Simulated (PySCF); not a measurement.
Isomers of C10H11P.

All values: PBE0/pcSseg-1 (PySCF) at GFN2-xTB geometries, gas phase, one conformer each.

Question: Rank by dipole moment, lowest first.
A. `[CH3:1][CH2:2][P:3]1[CH:4]=[C:5]1[c:6]1[cH:7][cH:8][cH:9][cH:10][cH:11]1` with C1–C2–P3–C4 128°, C4–C5–C6–C7 -177°
B. `[CH2:1]=[P@:2]1([CH3:3])[CH:4]=[C:5]1[c:6]1[cH:7][cH:8][cH:9][cH:10][cH:11]1` with C4–C5–C6–C7 -165°
C. `Cc1[pH]c2ccccc2c1C`
D. `C=[P@@]1(C)C=CC2=CC=CC=C21`
E. `[CH:1]#[C:2][P:3]([CH3:4])[CH2:5][c:6]1[cH:7][cH:8][cH:9][cH:10][cH:11]1` with C2–P3–C5–C6 167°, P3–C5–C6–C7 68°
F. `[CH2:1]=[CH:2]/[CH:3]=[P:4]\[c:5]1[cH:6][cH:7][cH:8][cH:9][c:10]1[CH3:11]` with C1–C2–C3–P4 180°, C3–P4–C5–C6 -83°

Answer: E (1.18 D), C (1.36 D), F (1.63 D), A (1.87 D), B (2.59 D), D (2.96 D).

Question: Rank by the highest IAO charge on any atom, lowest value first.
A. `C=[P@@]1(C)C=Cc2ccccc21`
B. `[CH3:1][C:2]1=[C:3]([c:4]2[cH:5][cH:6][cH:7][cH:8][cH:9]2)[P:10]1[CH3:11]` with C2–C3–C4–C5 6°
C. `[CH2:1]=[P@:2]1([CH3:3])[CH:4]=[C:5]1[c:6]1[cH:7][cH:8][cH:9][cH:10][cH:11]1` with C4–C5–C6–C7 -165°
D. `[CH3:1][CH2:2][p:3]1[cH:4][cH:5][c:6]2[cH:7][cH:8][cH:9][cH:10][c:11]12` with C1–C2–P3–C4 -78°
E. `[CH:1]1=[C:2]([c:3]2[cH:4][cH:5][cH:6][cH:7][cH:8]2)[PH:9][CH2:10][CH2:11]1` with C1–C2–C3–C4 162°, C1–C2–P9–C10 13°, C2–P9–C10–C11 -23°, P9–C10–C11–C1 27°, C2–C1–C11–C10 -19°
F. `[CH2:1]=[CH:2][c:3]1[cH:4][cH:5][p:6][c:7]([CH:8]=[CH2:9])[c:10]1[CH3:11]` with C1–C2–C3–C4 -41°, P6–C7–C8–C9 34°

Answer: E (+0.325 e), F (+0.352 e), B (+0.396 e), D (+0.517 e), C (+1.150 e), A (+1.182 e).

Question: Rank by LUMO energy, highest first.
A. `[CH3:1][CH2:2][p:3]1[cH:4][cH:5][c:6]2[cH:7][cH:8][cH:9][cH:10][c:11]12` with C1–C2–P3–C4 -78°
B. `[CH3:1][CH2:2][P:3]1[CH:4]=[C:5]1[c:6]1[cH:7][cH:8][cH:9][cH:10][cH:11]1` with C1–C2–P3–C4 128°, C4–C5–C6–C7 -177°
C. `[CH:1]1=[C:2]([c:3]2[cH:4][cH:5][cH:6][cH:7][cH:8]2)[PH:9][CH2:10][CH2:11]1` with C1–C2–C3–C4 162°, C1–C2–P9–C10 13°, C2–P9–C10–C11 -23°, P9–C10–C11–C1 27°, C2–C1–C11–C10 -19°
D. `[CH:1]1=[C:2]([c:3]2[cH:4][cH:5][cH:6][cH:7][cH:8]2)[CH2:9][PH:10][CH2:11]1` with C1–C2–C3–C4 -153°, C1–C2–C9–P10 -18°, C2–C9–P10–C11 23°, C9–P10–C11–C1 -22°, C2–C1–C11–P10 17°
E. `[CH2:1]=[CH:2]/[CH:3]=[P:4]\[c:5]1[cH:6][cH:7][cH:8][cH:9][c:10]1[CH3:11]` with C1–C2–C3–P4 180°, C3–P4–C5–C6 -83°
F. `[CH2:1]=[CH:2]/[P:3]=[C:4](/[CH3:5])[c:6]1[cH:7][cH:8][cH:9][cH:10][cH:11]1` with C1–C2–P3–C4 -162°, P3–C4–C6–C7 -136°

Answer: D (-0.90 eV), C (-1.04 eV), A (-1.20 eV), B (-1.42 eV), F (-1.87 eV), E (-2.03 eV).

All values together:

```
                 SMILES  μ (D)  HOMO (eV)  LUMO (eV)  lowest IAO charge (e)  highest IAO charge (e)  lowest Hirshfeld charge (e)  highest Hirshfeld charge (e)
     CC1=C(c2ccccc2)P1C   1.90      -6.07      -1.20             -0.626 (C)              +0.396 (P)                   -0.185 (C)                    +0.088 (P)
        CCp1ccc2ccccc21   1.28      -6.47      -1.20             -0.417 (C)              +0.517 (P)                   -0.120 (C)                    +0.156 (P)
       CCP1C=C1c1ccccc1   1.87      -6.18      -1.42             -0.444 (C)              +0.408 (P)                   -0.126 (C)                    +0.102 (P)
 C=[P@]1(C)C=C1c1ccccc1   2.59      -5.27      -1.53             -0.898 (C)              +1.150 (P)                   -0.315 (C)                    +0.323 (P)
      C=Cc1ccpc(C=C)c1C   1.98      -6.49      -1.73             -0.432 (C)              +0.352 (P)                   -0.118 (C)                    +0.088 (P)
     Cc1[pH]c2ccccc2c1C   1.36      -6.23      -0.90             -0.430 (C)              +0.372 (P)                   -0.121 (C)                    +0.114 (P)
      C=C/C=P\c1ccccc1C   1.63      -6.60      -2.03             -0.429 (C)              +0.346 (P)                   -0.122 (C)                    +0.105 (P)
    C=C/P=C(/C)c1ccccc1   1.67      -6.28      -1.87             -0.414 (C)              +0.325 (P)                   -0.122 (C)                    +0.076 (P)
       C#CP(C)Cc1ccccc1   1.18      -6.75      -0.49             -0.603 (C)              +0.564 (P)                   -0.163 (C)                    +0.192 (P)
     C1=C(c2ccccc2)CPC1   1.15      -6.40      -0.90             -0.443 (C)              +0.332 (P)                   -0.116 (C)                    +0.105 (P)
C=[P@@]1(C)C=Cc2ccccc21   2.96      -5.33      -1.69             -0.897 (C)              +1.182 (P)                   -0.320 (C)                    +0.359 (P)
     C1=C(c2ccccc2)PCC1   1.52      -6.36      -1.04             -0.428 (C)              +0.325 (P)                   -0.110 (C)                    +0.111 (P)
```

Conformers: `[CH3:1][C:2]1=[C:3]([c:4]2[cH:5][cH:6][cH:7][cH:8][cH:9]2)[P:10]1[CH3:11]` with C2–C3–C4–C5 6°; `[CH3:1][CH2:2][p:3]1[cH:4][cH:5][c:6]2[cH:7][cH:8][cH:9][cH:10][c:11]12` with C1–C2–P3–C4 -78°; `[CH3:1][CH2:2][P:3]1[CH:4]=[C:5]1[c:6]1[cH:7][cH:8][cH:9][cH:10][cH:11]1` with C1–C2–P3–C4 128°, C4–C5–C6–C7 -177°; `[CH2:1]=[P@:2]1([CH3:3])[CH:4]=[C:5]1[c:6]1[cH:7][cH:8][cH:9][cH:10][cH:11]1` with C4–C5–C6–C7 -165°; `[CH2:1]=[CH:2][c:3]1[cH:4][cH:5][p:6][c:7]([CH:8]=[CH2:9])[c:10]1[CH3:11]` with C1–C2–C3–C4 -41°, P6–C7–C8–C9 34°; `[CH2:1]=[CH:2]/[CH:3]=[P:4]\[c:5]1[cH:6][cH:7][cH:8][cH:9][c:10]1[CH3:11]` with C1–C2–C3–P4 180°, C3–P4–C5–C6 -83°; `[CH2:1]=[CH:2]/[P:3]=[C:4](/[CH3:5])[c:6]1[cH:7][cH:8][cH:9][cH:10][cH:11]1` with C1–C2–P3–C4 -162°, P3–C4–C6–C7 -136°; `[CH:1]#[C:2][P:3]([CH3:4])[CH2:5][c:6]1[cH:7][cH:8][cH:9][cH:10][cH:11]1` with C2–P3–C5–C6 167°, P3–C5–C6–C7 68°; `[CH:1]1=[C:2]([c:3]2[cH:4][cH:5][cH:6][cH:7][cH:8]2)[CH2:9][PH:10][CH2:11]1` with C1–C2–C3–C4 -153°, C1–C2–C9–P10 -18°, C2–C9–P10–C11 23°, C9–P10–C11–C1 -22°, C2–C1–C11–P10 17°; `[CH:1]1=[C:2]([c:3]2[cH:4][cH:5][cH:6][cH:7][cH:8]2)[PH:9][CH2:10][CH2:11]1` with C1–C2–C3–C4 162°, C1–C2–P9–C10 13°, C2–P9–C10–C11 -23°, P9–C10–C11–C1 27°, C2–C1–C11–C10 -19°.

Cost: 12 timed runs behind this (PBE0/pcSseg-1 NMR shielding; inputs of 22 atoms) took 40 s to 3.2 min of wall time each (median 72 s), on one thread of various Arm Neoverse and Intel Xeon processors (where recorded). Some hosts were shared, so the times are rough.
